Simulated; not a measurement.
Reactions of C₃H₈SSi (`CC[Si]SC`).

Gas-phase electronic energies from the program, PBE0-D4/def2-TZVP geometries. CCSD(T)/CBS is the MP2 limit (def2-TZVPP, def2-QZVPP) plus CCSD(T) − MP2 in def2-TZVPP, frozen cores. This one scheme is used for every species. Functionals use def2-TZVPP. Elements past krypton have def2 core potentials. For Ge, Hf, Mg, Ti outer-core shells are correlated without core-valence functions, which leaves a few kJ/mol of doubt a bond. Scalar relativity is left out up to krypton. One conformer a species, not always the lowest.

```csv
reaction,CCSD(T)/CBS(def2) (kJ/mol)
`CC[Si]SC` + `C=C` → `CC[SiH]` + `C=CSC`,152
`CC[Si]SC` + `[CH3][Mg][Cl]` → `C[Si]SC` + `C[CH2][Mg][Cl]`,0
`CC[Si]SC` + `[OH][Zn][O][SiH3]` → `CC[Si]O[SiH3]` + `C[S][Zn][OH]`,-58
`CC[Si]SC` + `[SiH3]OP` → `C[SiH2]OP` + `C[Si]SC`,?
`CC[Si]SC` + `[OH][Ti]([OH])([Cl])[Cl]` → `CC[Si]O` + `C[S][Ti]([OH])([Cl])[Cl]`,-5
`CC[Si]SC` + `[CH3][GeH]([F])[F]` → `CC[Si]C` + `C[S][GeH]([F])[F]`,77
`CC[Si]SC` + `C[NH][Hf]([Cl])([O]C)[N](C)C` → `C[O][Hf]([Cl])([N](C)C)[N](C)C` + `CC[Si]S`,9
`CC[Si]SC` + `Clc1ccccc1` → `CC[Si]Cl` + `CSc1ccccc1`,-49
`CC[Si]SC` + `S[Si]S` → `CS[Si]S` + `CC[Si]S`,?
`CC[Si]SC` + `C[NH][AlH][F]` → `C[N](C)[AlH][F]` + `CC[Si]S`,?
```

Problem. Fill in the missing values. (Best estimate.)

Solution. Computed: `CC[Si]SC` + `[SiH3]OP` → `C[SiH2]OP` + `C[Si]SC`: -74.2 kJ/mol; `CC[Si]SC` + `S[Si]S` → `CS[Si]S` + `CC[Si]S`: -4.8 kJ/mol; `CC[Si]SC` + `C[NH][AlH][F]` → `C[N](C)[AlH][F]` + `CC[Si]S`: +14.9 kJ/mol.

Largest T1 diagnostic: 0.025, for `C[S][Ti]([OH])([Cl])[Cl]`, so its coupled-cluster energy is less sure.

Wall times of runs on species here (5 to 25 atoms): PBE0-D4/def2-TZVPP single point (28 runs), 0.5 to 18 s each on 2 to 4 threads, plus one NVIDIA H100 GPU for 5 of the runs; PBE0-D4/def2-TZVP vibrational analysis (20 runs), 12 s to 6.8 min each on 2 to 4 threads, plus one NVIDIA H100 GPU for one of the runs. They ran on various AMD EPYC, Arm Neoverse and Intel Xeon processors (where recorded). Some hosts and some GPUs were shared, and the program was a development build.
